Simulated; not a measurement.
W(CtBu)Me3 (C8H18W). Charge 0, multiplicity 1. Geometry PBE-D4/def2-SVP, basis def2-TZVP.

| run | HOMO (eV) | LUMO (eV) |
| --- | --- | --- |
| A | -5.09 | -1.92 |
| B | -5.24 | -1.76 |
| C | -5.66 | -1.45 |
| D | -6.17 | -1.08 |

In the def2 sets W takes a core potential; there is no spin–orbit coupling.

Problem. The runs used PBE, PBE0, r2SCAN, r2SCANh. Estimate which is which.

Solution. A PBE (0 % exact exchange); B r2SCAN (0 % exact exchange); C r2SCANh (10 % exact exchange); D PBE0 (25 % exact exchange). Exact exchange lowers occupied and raises empty levels; among semilocal functionals meta-GGAs tend to open the gap a little, and such runs are hard to tell apart. The gap grows from 3.17 eV (PBE) to 5.09 eV (PBE0). The restricted singlet is unstable towards broken spin symmetry in Hartree–Fock (as tested in another run); at PBE-D4/def2-TZVP, r2SCAN-D4/def2-TZVP, r2SCANh-D4/def2-TZVP, PBE0-D4/def2-TZVP this wasn't settled.

Run times: 4 timed runs behind this (inputs of 27 atoms) took 8 to 21 s of wall time each, on 4 threads of Arm Neoverse V2. The hosts were shared, so the times are rough. The program was a development build.
